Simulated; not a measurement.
Neutral praseodymium, configuration [Xe] 4f3 6s2.

Method: Dirac Kohn-Sham, BLYP, spin-unpolarised, spherical densities, point nucleus; open shells fill j = l - 1/2 first; computed with a radial shooting solver on a logarithmic mesh with Libxc functionals.

Energy parts (eV):
| part | energy |
|---|---|
| total | -251525.54 |
| kinetic | 270579.46 |
| electron-nucleus | -613773.13 |
| Hartree | 97584.96 |
| exchange-correlation | -5916.82 |

Orbitals (lengths in bohr, moments of r in powers of bohr; r(max) is where P^2 peaks):
orbital  occ.  eigenvalue (eV)   <1/r>      <r^2>   r(max)      <r>  small-component weight
1s1/2       2        -41784.82   64.71  0.0007894  0.01541  0.02409                4.78e-02
2s1/2       2        -6718.852   15.28    0.01247  0.08740   0.1026                1.04e-02
2p1/2       2        -6350.143   15.26   0.009129  0.06650  0.08604                1.05e-02
2p3/2       4        -5867.693   13.77    0.01039  0.07185  0.09235                9.80e-03
3s1/2       2        -1448.914   5.526    0.08468   0.2493   0.2720                3.21e-03
3p1/2       2        -1292.129   5.439    0.07963   0.2361   0.2617                3.15e-03
3p3/2       4        -1196.569   5.066    0.08708   0.2476   0.2740                2.97e-03
3d3/2       4        -922.9704   4.935    0.07095   0.1986   0.2452                2.85e-03
3d5/2       6        -902.3713   4.840    0.07305   0.2018   0.2491                2.80e-03
4s1/2       2        -287.5328   2.291     0.4375   0.5792   0.6225                9.93e-04
4p1/2       2        -228.8910   2.186     0.4666   0.5876   0.6403                9.24e-04
4p3/2       4        -208.2955   2.062     0.5081   0.6124   0.6683                8.64e-04
4d3/2       4        -112.0498   1.841     0.6051   0.6310   0.7218                7.14e-04
4d5/2       6        -108.4390   1.810     0.6220   0.6392   0.7319                6.98e-04
5s1/2       2         -38.6779  0.8812      2.561    1.352    1.508                2.11e-04
5p1/2       2         -23.1117  0.7704      3.321    1.484    1.709                1.65e-04
5p3/2       4         -20.3221  0.7255      3.692    1.557    1.801                1.49e-04
6s1/2       2          -3.3127  0.2809      22.89    3.796    4.485                2.36e-05
4f5/2       3          -1.1098   1.179      2.164   0.6899    1.208                3.33e-04
4f7/2       0          -0.7726   1.161      2.339   0.6953    1.241                3.25e-04

The highest occupied level is 4f5/2 at -1.110 eV. For comparison, the ionisation energy in NIST's Atomic Spectra Database is 5.470 eV (semi-empirical). In exact Kohn-Sham theory the highest level is minus the ionisation energy, but local and semilocal functionals leave it too shallow, through self-interaction and a potential that decays too fast; potentials with the right tail come closer. The density falls to 0.001 e/bohr^3 at r = 5.37 bohr.

Beside tabulated values, note that spin-unpolarised runs miss the spin-polarisation part of the exchange energy of open shells.

Timing: the run behind this needed 0.17 s of wall time on one thread (processor not recorded).
